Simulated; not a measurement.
Co4.5+, 22.5 electrons, occupied as [Ar] 3d(up 2.25, down 2.25) (fractional occupations, a model configuration). Calculated with a radial shooting solver on a logarithmic mesh with Libxc functionals: scalar-relativistic Kohn-Sham, r2SCAN, spin-polarised, spherical densities, finite nucleus; meta-GGA in the generalised Kohn-Sham scheme; Fermi nuclear charge, rms radius 3.7875 fm.

Unscreened Slater integrals over Kohn-Sham orbitals (hartree). They are taken over the spin-up orbitals.

F0(3d,3d): 1.0747
F2(3d,3d): 0.51492
F4(3d,3d): 0.32404
F0(3d,3p): 1.1072
F2(3d,3p): 0.53595
G1(3d,3p): 0.65727
G3(3d,3p): 0.40513
F0(3d,3s): 1.1265
G2(3d,3s): 0.50494
F0(3d,2p): 1.4603
F2(3d,2p): 0.29898
G1(3d,2p): 0.22692
G3(3d,2p): 0.12889
F0(3p,3p): 1.1504
F2(3p,3p): 0.58000
F0(3p,3s): 1.1701
G1(3p,3s): 0.77829
F0(3p,2p): 1.5559
F2(3p,2p): 0.31560
G0(3p,2p): 0.12305
G2(3p,2p): 0.12921
F0(3s,3s): 1.1917
F0(3s,2p): 1.5815
G1(3s,2p): 0.13172
F0(2p,2p): 4.0628
F2(2p,2p): 1.9150

Derived for the open shells (J is the average intra-shell exchange parameter used in DFT+U). 3d: Racah B = F2/49 - 5 F4/441 = 0.006835 hartree, C = 35 F4/441 = 0.02572 hartree, C/B = 3.76, F4/F2 = 0.629, J = (F2 + F4)/14 = 0.05993 hartree.

The calculation behind this took 0.17 s of wall time on one thread (processor not recorded).
